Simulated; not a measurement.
Reactions of `CN=C(O)F`.

Gas-phase electronic energies from the program, PBE0-D4/def2-TZVP geometries. CCSD(T)/CBS is the MP2 limit (def2-TZVPP, def2-QZVPP) plus CCSD(T) − MP2 in def2-TZVPP, frozen cores. This one scheme is used for every species. Double bonds are as drawn, so ΔE can hold a change between cis and trans. DFT in def2-TZVPP. B3LYP here is the variant with VWN-RPA as its local correlation; programs differ in this. Elements past krypton have def2 core potentials. For Ge, I outer-core shells are correlated without core-valence functions, which leaves a few kJ/mol of doubt a bond. Scalar relativity is left out up to krypton. Each species was taken in one conformer, which may not be the lowest.

| reaction | CCSD(T)/CBS(def2) (kJ/mol) |
| --- | --- |
| `C/N=C(/O)F` + NH₃ → `C/N=C(\N)O` + H–F | ? |
| `C/N=C(/O)F` + `OB[SiH3]` → `COB[SiH3]` + `N=C(O)F` | 17 |
| `C/N=C(/O)F` + `[CH3][GeH2][SH]` → `C[S][GeH2][CH3]` + `N=C(O)F` | -17 |
| `C/N=C(/O)F` + HI → `C/N=C(\F)I` + H₂O | 27 |

(1) Fill in the missing values. (Estimate.)

Largest T1 diagnostic: 0.014, for `OB[SiH3]`.

Answers

(1) Computed: `C/N=C(/O)F` + NH₃ → `C/N=C(\N)O` + H–F: -38.2 kJ/mol.

Wall-clock times of runs on species here (2 to 12 atoms): PBE0-D4/def2-TZVPP single point (12 runs), 0.15 to 3 s each; PBE0-D4/def2-TZVP vibrational analysis (12 runs), 0.8 s to 2 min each. They ran on 2 to 4 threads of various AMD EPYC, Arm Neoverse and Intel Xeon processors (where recorded). Some hosts were shared with other jobs. The program was a development build.
